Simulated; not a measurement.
Cf69+, 29 electrons, occupied as [Ar] 3d10 4s1 (the NIST ground configuration). Calculated with a radial shooting solver on a logarithmic mesh with Libxc functionals: Dirac Kohn-Sham, relativistic LDA (MacDonald-Vosko exchange, VWN5 correlation), spin-unpolarised, spherical densities, finite nucleus; Fermi nuclear charge, rms radius 5.84 fm (estimated from 0.836 A^(1/3) + 0.57 fm).

Normalised radial functions P(r) = r R(r) (large component), r in bohr:

```
   r/bohr * 3s1/2, o 3d3/2 (the largest magnitude, 3.1, reaches the edge; | marks zero, & curves that meet)
  0.00165                             o       *
  0.00186                             o       *
 0.002081                             o        *
 0.002346                             o        *
 0.002645                             o         *
 0.002958                             o         *
 0.003336                             o         *
 0.003761                             o         *
 0.004207                             o         *
 0.004743                             o         *
 0.005305                             o         *
 0.005981                             o         *
 0.006744                             o        *
 0.007543                             o        *
 0.008505                             o       *
 0.009513                             |o    *
  0.01073                             |o   *
  0.01209                             |o *
  0.01353                             |&
  0.01525                           * | o
   0.0172                         *   | o
  0.01923                      *      |  o
  0.02169                   *         |   o
  0.02426                 *           |   o
  0.02735               *             |     o
  0.03083             *               |      o
  0.03449             *               |        o
  0.03889              *              |          o
  0.04384                *            |            o
  0.04904                   *         |              o
  0.05529                        *    |                o
  0.06185                             *                   o
  0.06973                             |     *               o
  0.07862                             |            *          o
  0.08794                             |                  *     o
  0.09915                             |                      *  o
   0.1109                             |                        o*
    0.125                             |                       o  *
    0.141                             |                     o   *
   0.1577                             |                  o   *
   0.1778                             |               o  *
   0.2005                             |           o *
   0.2242                             |        o*
   0.2528                             |     &
   0.2828                             |   &
   0.3188                             | &
   0.3595                             |&
   0.4021                             &
   0.4533                             &
   0.5111                             &
   0.5717                             &
   0.6446                             &
    0.721                             &
   0.8129                             &
```

3s1/2: eigenvalue -10939.8 eV, 2 radial nodes at r = 0.0141, 0.0619 bohr, <r> = 0.132 bohr, 90 % of the charge inside 0.194 bohr. 3d3/2: eigenvalue -8769.9 eV, 0 radial nodes, <r> = 0.121 bohr, 90 % of the charge inside 0.186 bohr.

Time and hardware: the calculation behind this took 0.07 s of wall time on one thread (processor not recorded).
